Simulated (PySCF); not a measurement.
Th⁵⁷⁺: ionisation energy

Th⁵⁷⁺ [Ar] 3d10 4s2 4p3 (4S) → Th⁵⁸⁺ [Ar] 3d10 4s2 4p2 (3P), as a difference of total energies. Computed with PySCF 2.14 in an even-tempered Gaussian basis (17 s from 8.6 bohr⁻², ratio 2.5; 11 p from 11 bohr⁻², ratio 2.5; 7 d from 20 bohr⁻², ratio 2.5; 4 f from 53 bohr⁻², ratio 2.7; 4 g from 79 bohr⁻², ratio 2.7), with the non-relativistic Hamiltonian (point nucleus). Correlated levels: outer shells: [Ne] frozen; virtual orbitals above 40 to 60 times the deepest correlated orbital energy dropped. The calculations carry no spin-orbit coupling.

```json
{"method": "UHF", "ionisation energy (eV)": "3529.0"}
{"method": "LDA", "ionisation energy (eV)": "3531.1"}
{"method": "PBE", "ionisation energy (eV)": "3530.5"}
{"method": "PBE0", "ionisation energy (eV)": "3530.5"}
{"method": "r2SCAN", "ionisation energy (eV)": "3531.1"}
{"method": "MN15", "ionisation energy (eV)": "3536.1"}
{"method": "revPBE", "ionisation energy (eV)": "3530.4"}
{"method": "MP2 (outer shells)", "ionisation energy (eV)": "3530.2"}
{"method": "SCS-MP2 (outer shells)", "ionisation energy (eV)": "3529.8"}
```

Spin-orbit coupling is strong in these open shells (close to jj coupling). The scalar numbers leave it out and a first-order estimate fails, so it can dominate the gap to the real levels.

The gap to the reference is mostly relativistic.

For comparison: 3593 ± 6 eV (theoretical estimate listed by NIST; NIST Atomic Spectra Database, ionization energies).
